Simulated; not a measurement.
Born–Oppenheimer molecular dynamics of BF2H5OSSi (11 atoms, charge 0, multiplicity 1). It starts at the highest image of a converged band. Of that band: A vibrational analysis at the climbing image gives one clearly imaginary mode, 601i cm⁻¹, and a faint second one (27i cm⁻¹) that may be numerical noise or a soft torsion: probably a first-order saddle point.

All numbers below come from UKS LDA/6-31G.

```yaml
ensemble: NVE (velocity Verlet)
time_step: 0.5 fs
steps_asked: 200
starting_velocities_drawn_for: 100 K
seed: 7814
```

Frames 5 fs apart, positions in Å, forces in eV/Å.

Velocities at 30.0 fs (Å/ps):

```
B -1.46 -7.20 5.69
S 0.52 0.97 -0.88
F 0.43 0.56 -1.00
F -3.66 0.09 1.18
H 18.62 33.16 -12.13
O -1.01 0.88 -1.68
Si 2.95 -0.49 -0.06
H -10.05 1.77 -6.03
H -10.62 0.43 2.29
H 0.41 -2.54 10.67
H -4.46 1.08 -2.96
```

```xyz
11
Properties=species:S:1:pos:R:3:forces:R:3 time_fs=30.0 energy_less_start_eV=-0.073 T=163
B -1.023 -0.713 -0.054 -0.23 -1.27 1.18
S -0.192 -2.134 1.365 -0.76 0.18 -0.11
F -1.260 -1.220 -1.305 0.39 0.22 -0.15
F -2.087 -0.067 0.528 -0.13 0.28 -0.03
H 0.702 -0.471 0.833 0.71 -0.63 0.97
O 0.262 0.077 0.110 -0.20 1.06 -1.33
Si 0.991 1.369 -0.849 0.47 0.41 -0.11
H -0.954 -1.656 2.451 0.20 -0.15 -0.29
H -0.133 2.015 -1.584 -0.18 0.00 -0.14
H 1.658 2.299 0.123 -0.12 0.08 0.20
H 2.100 0.813 -1.700 -0.15 -0.18 -0.17
11
Properties=species:S:1:pos:R:3:forces:R:3 time_fs=35.0 energy_less_start_eV=-0.133 T=214
B -1.032 -0.762 -0.013 0.02 -0.65 0.57
S -0.193 -2.128 1.360 -0.54 0.17 -0.56
F -1.255 -1.215 -1.310 0.41 0.24 0.50
F -2.105 -0.066 0.533 0.30 -0.16 -0.10
H 0.836 -0.375 0.859 -1.09 -0.04 -0.64
O 0.257 0.088 0.094 1.08 -0.14 0.60
Si 1.006 1.369 -0.850 -0.38 0.94 -0.39
H -0.985 -1.663 2.395 -0.07 -0.01 0.20
H -0.178 2.007 -1.575 0.39 -0.13 0.11
H 1.643 2.287 0.186 -0.13 -0.11 -0.15
H 2.070 0.795 -1.739 0.00 -0.10 -0.14
11
Properties=species:S:1:pos:R:3:forces:R:3 time_fs=40.0 energy_less_start_eV=-0.159 T=237
B -1.042 -0.825 0.039 -0.20 0.38 -0.63
S -0.197 -2.121 1.351 -0.79 0.01 -0.37
F -1.245 -1.208 -1.308 0.42 0.11 1.16
F -2.119 -0.066 0.537 0.71 -0.63 -0.06
H 0.793 -0.319 0.810 0.26 -0.51 0.68
O 0.264 0.099 0.082 -0.25 0.05 -0.29
Si 1.019 1.377 -0.855 -0.13 0.24 -0.54
H -1.023 -1.677 2.374 -0.01 -0.08 0.18
H -0.152 1.979 -1.552 -0.07 0.20 -0.18
H 1.602 2.256 0.222 0.15 0.07 -0.11
H 2.034 0.758 -1.804 -0.09 0.16 0.18
11
Properties=species:S:1:pos:R:3:forces:R:3 time_fs=45.0 energy_less_start_eV=-0.088 T=175
B -1.056 -0.879 0.077 -0.24 1.65 -1.54
S -0.208 -2.115 1.340 -0.91 -0.18 0.29
F -1.230 -1.200 -1.292 0.27 -0.25 1.21
F -2.125 -0.075 0.541 0.77 -0.93 0.10
H 0.760 -0.354 0.860 -0.20 0.41 -0.55
O 0.271 0.109 0.070 0.18 -0.96 1.14
Si 1.030 1.387 -0.863 -0.52 -0.11 -0.28
H -1.058 -1.713 2.388 0.27 -0.21 -0.16
H -0.134 1.993 -1.567 -0.12 0.26 -0.17
H 1.594 2.243 0.230 0.30 0.20 -0.09
H 1.987 0.751 -1.837 0.21 0.12 0.05
11
Properties=species:S:1:pos:R:3:forces:R:3 time_fs=50.0 energy_less_start_eV=-0.125 T=207
B -1.075 -0.898 0.084 0.19 1.81 -0.97
S -0.225 -2.109 1.330 -0.36 -0.61 -0.06
F -1.212 -1.194 -1.262 0.03 -0.58 0.25
F -2.122 -0.094 0.546 0.33 -0.64 0.26
H 0.731 -0.340 0.858 0.27 0.24 -0.06
O 0.277 0.109 0.069 -0.07 -0.32 0.48
Si 1.037 1.396 -0.875 -0.93 0.21 -0.11
H -1.047 -1.790 2.385 -0.17 0.01 0.30
H -0.130 2.060 -1.611 0.36 -0.10 0.24
H 1.648 2.269 0.212 0.08 -0.04 -0.31
H 1.983 0.772 -1.857 0.26 0.03 -0.02
11
Properties=species:S:1:pos:R:3:forces:R:3 time_fs=55.0 energy_less_start_eV=-0.186 T=259
B -1.088 -0.879 0.072 1.24 1.03 0.61
S -0.245 -2.108 1.320 -0.40 -0.57 0.29
F -1.193 -1.197 -1.230 -0.18 -0.79 -1.31
F -2.114 -0.121 0.554 -0.55 0.18 0.47
H 0.772 -0.287 0.868 -0.03 0.02 -0.09
O 0.282 0.105 0.073 0.23 0.34 0.21
Si 1.037 1.407 -0.887 -0.05 -0.27 -0.17
H -1.059 -1.873 2.429 0.05 0.00 -0.17
H -0.064 2.114 -1.613 -0.16 0.03 0.00
H 1.725 2.292 0.131 -0.02 -0.04 -0.06
H 2.030 0.804 -1.873 -0.13 0.06 0.20
11
Properties=species:S:1:pos:R:3:forces:R:3 time_fs=60.0 energy_less_start_eV=-0.162 T=239
B -1.075 -0.837 0.070 1.71 0.02 0.94
S -0.268 -2.111 1.312 -0.12 -0.54 0.31
F -1.176 -1.208 -1.212 -0.18 -0.60 -1.61
F -2.114 -0.146 0.568 -1.09 0.85 0.58
H 0.820 -0.246 0.880 -0.48 -0.04 -0.40
O 0.289 0.106 0.079 0.57 0.62 0.39
Si 1.035 1.415 -0.901 0.12 -0.27 -0.13
H -1.068 -1.952 2.445 0.01 0.09 -0.23
H -0.028 2.174 -1.611 -0.34 0.01 -0.07
H 1.799 2.307 0.038 -0.08 0.03 0.28
H 2.056 0.844 -1.854 -0.12 -0.18 -0.05
11
Properties=species:S:1:pos:R:3:forces:R:3 time_fs=65.0 energy_less_start_eV=-0.203 T=274
B -1.027 -0.794 0.087 0.45 -0.60 -0.09
S -0.291 -2.119 1.306 0.49 -0.57 -0.08
F -1.161 -1.227 -1.214 0.06 0.08 -0.36
F -2.126 -0.161 0.589 -0.36 0.71 0.20
H 0.812 -0.239 0.870 0.11 -0.25 0.28
O 0.301 0.119 0.087 -0.01 0.84 -0.18
Si 1.035 1.422 -0.916 -0.18 0.40 -0.12
H -1.084 -2.008 2.418 -0.33 0.21 0.20
H -0.058 2.225 -1.617 0.15 -0.40 0.24
H 1.850 2.322 0.002 -0.30 -0.15 0.17
H 2.054 0.843 -1.846 -0.08 -0.29 -0.24
11
Properties=species:S:1:pos:R:3:forces:R:3 time_fs=70.0 energy_less_start_eV=-0.171 T=247
B -0.970 -0.763 0.103 -1.42 -0.65 -0.87
S -0.312 -2.130 1.300 0.35 -0.42 0.55
F -1.146 -1.245 -1.220 0.32 0.67 0.69
F -2.142 -0.167 0.613 0.92 0.24 -0.35
H 0.818 -0.283 0.909 -0.41 0.39 -0.78
O 0.314 0.143 0.094 0.41 -0.07 1.08
Si 1.034 1.432 -0.931 0.37 -0.21 -0.05
H -1.158 -2.016 2.412 0.12 0.19 -0.35
H -0.073 2.199 -1.580 -0.18 -0.09 -0.05
H 1.838 2.308 0.008 -0.17 -0.08 0.09
H 2.026 0.783 -1.886 -0.31 0.02 0.04
11
Properties=species:S:1:pos:R:3:forces:R:3 time_fs=75.0 energy_less_start_eV=-0.130 T=212
B -0.942 -0.747 0.101 -2.13 -0.82 -0.68
S -0.329 -2.145 1.298 0.49 -0.27 0.20
F -1.126 -1.254 -1.219 0.38 0.95 0.79
F -2.146 -0.170 0.632 1.52 0.07 -0.70
H 0.791 -0.279 0.858 0.86 -0.20 0.83
O 0.329 0.169 0.110 -0.90 0.31 -0.46
Si 1.035 1.439 -0.948 -0.04 -0.53 0.13
H -1.220 -1.978 2.344 -0.05 0.17 -0.01
H -0.126 2.147 -1.550 -0.21 0.07 -0.13
H 1.789 2.277 0.038 0.14 0.14 0.04
H 1.935 0.721 -1.923 -0.05 0.11 -0.02
11
Properties=species:S:1:pos:R:3:forces:R:3 time_fs=80.0 energy_less_start_eV=-0.136 T=217
B -0.958 -0.749 0.085 -0.82 -0.65 0.33
S -0.343 -2.162 1.297 0.38 0.05 0.09
F -1.103 -1.252 -1.208 0.13 0.80 0.01
F -2.133 -0.172 0.642 1.14 0.18 -0.75
H 0.879 -0.274 0.898 -0.81 0.60 -0.97
O 0.336 0.197 0.126 0.12 -0.98 1.18
Si 1.035 1.443 -0.963 -0.97 -0.14 0.35
H -1.291 -1.899 2.270 -0.01 0.05 0.16
H -0.213 2.104 -1.544 0.41 -0.08 0.10
H 1.766 2.274 0.070 0.14 0.08 -0.32
H 1.835 0.683 -1.969 0.28 0.10 -0.17
11
Properties=species:S:1:pos:R:3:forces:R:3 time_fs=85.0 energy_less_start_eV=-0.127 T=209
B -0.992 -0.765 0.076 0.78 -0.75 1.20
S -0.355 -2.178 1.297 -0.30 0.31 0.37
F -1.077 -1.240 -1.198 -0.13 0.51 -0.99
F -2.106 -0.171 0.643 0.13 0.56 -0.50
H 0.880 -0.194 0.834 0.85 -0.78 1.33
O 0.338 0.214 0.152 -1.47 0.47 -1.38
Si 1.028 1.445 -0.975 -0.56 -0.66 0.26
H -1.353 -1.814 2.224 0.41 -0.24 -0.07
H -0.227 2.052 -1.524 0.02 0.20 -0.07
H 1.778 2.291 0.033 0.15 0.07 -0.36
H 1.791 0.675 -2.043 0.11 0.30 0.20
```

Of the whole run (100 fs, mean temperature of the second half 239 K): The conserved energy stayed within 0.072 meV per atom of its start (net change 0.018 meV per atom), so the integration is sound. The system heated up, since it started high on the potential surface and ran downhill. A run of 0.1 ps of so small a system gives no equilibrium averages. The orbitals stay closed-shell, which can raise the energy where a bond breaks towards radicals; this wasn't checked here. Limits of this set-up: no polarisation functions.

Time of the run: 4.9 min on 2 threads of AMD EPYC 7B13 (Zen 3), on a shared host, peak memory 0.16 GiB.
